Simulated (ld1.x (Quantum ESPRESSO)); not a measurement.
# radon: variants of one ultrasoft potential

Base potential:

radon (Rn), ultrasoft, made with ld1.x (Quantum ESPRESSO) 7.5 (PW91, scalar-relativistic). Core [Kr] 4d10 4f14, reference 5s2 5p6 5d10 6s2 6p5 (charge +1). Waves: 5s (bound): rcut 1.20, rcutus 1.55 bohr; 6s (bound): rcut 1.20, rcutus 1.55 bohr; 5p (bound): rcut 1.10, rcutus 1.30 bohr; 6p (bound): rcut 1.10, rcutus 1.30 bohr; 5d (bound): rcut 1.45, rcutus 1.85 bohr; 5d channel at -3.5 Ry: rcut 1.45, rcutus 1.85 bohr. Local part: all-electron potential smoothed inside 1.20 bohr (lloc = -2). Core correction: Bessel-smoothed model core inside 1.10 bohr. Augmentation charge: built from norm-conserving waves at rcut, not smoothed further.

Cutoffs, loose and tight: the cutoffs (Ry, on a coarse ladder) from which the occupation-weighted sum of valence levels, in a spherical-Bessel basis at the reference potential, stays within 10 and 1 mRy of its value at 400 Ry. They do not see the model core or the augmentation charge, which bear on the density cutoff. Test errors are all-electron minus pseudo excitation energies from the reference, over the configurations 5s2 5p6 5d10 6s2 6p6; 5s2 5p6 5d10 6s2 6p4; 5s2 5p6 5d10 6s2 6p3; 5s2 5p6 5d9 6s2 6p6; 5s2 5p5 5d10 6s2 6p6; 5s2 5p6 5d10 6s2 6p5.5; 5s2 5p6 5d10 6s1 6p6. A dash means not determined; rows that change the core or the reference have their own tests. The largest error is taken over the tests solved by every variant that gives reliable tests at all: 5s2 5p6 5d10 6s2 6p3; 5s2 5p6 5d10 6s2 6p4; 5s2 5p6 5d10 6s2 6p6.

Cutoffs are not given where the Bessel-basis levels miss the radial ones by over 6 mRy, ghosts where they miss by over 20 mRy; a channel whose overlap is not positive is not tested.

A file whose overlap is not positive is unfit for use, and its test errors describe a broken file.

| change | outcome | bound ghosts | largest test error (meV) |
| --- | --- | --- | --- |
| base | generated, overlap not positive | not determined (overlap not positive) | +4064 |
| wave 5d channel at -3.5 Ry: rcut 1.45, rcutus 1.85 bohr becomes 5d channel at -3.96 Ry: rcut 1.45, rcutus 1.85 bohr | generated, overlap not positive | not determined (overlap not positive) | +4072 |
| wave 5d channel at -3.5 Ry: rcut 1.45, rcutus 1.85 bohr becomes 5d channel at -3.89 Ry: rcut 1.45, rcutus 1.85 bohr | generated, overlap not positive | not determined (overlap not positive) | +4071 |
| wave 5d channel at -3.5 Ry: rcut 1.45, rcutus 1.85 bohr becomes 5d channel at -3.7 Ry: rcut 1.45, rcutus 1.85 bohr | generated, overlap not positive | not determined (overlap not positive) | +4068 |
| wave 5d channel at -3.5 Ry: rcut 1.45, rcutus 1.85 bohr becomes 5d channel at -3.41 Ry: rcut 1.45, rcutus 1.85 bohr | failed: chargeps: negative rho | – | – |
| wave 5d channel at -3.5 Ry: rcut 1.45, rcutus 1.85 bohr becomes 5d channel at -2.96 Ry: rcut 1.45, rcutus 1.85 bohr | failed: chargeps: negative rho | – | – |
| wave 5d channel at -3.5 Ry: rcut 1.45, rcutus 1.85 bohr becomes 5d channel at -2.12 Ry: rcut 1.45, rcutus 1.85 bohr | failed: chargeps: negative rho | – | – |
| wave 5d channel at -3.5 Ry: rcut 1.45, rcutus 1.85 bohr becomes 5d channel at -1.03 Ry: rcut 1.45, rcutus 1.85 bohr | failed: chargeps: negative rho | – | – |
| wave 5d channel at -3.5 Ry: rcut 1.45, rcutus 1.85 bohr becomes 5d channel at 1.39 Ry: rcut 1.45, rcutus 1.85 bohr | generated, overlap not positive | not determined (overlap not positive) | +4090 |

Time and hardware: 8 timed runs behind this (4 unconverged or failed) lasted 1.2 to 12 s of wall time each (median 3.7 s), on one thread (processor not recorded).
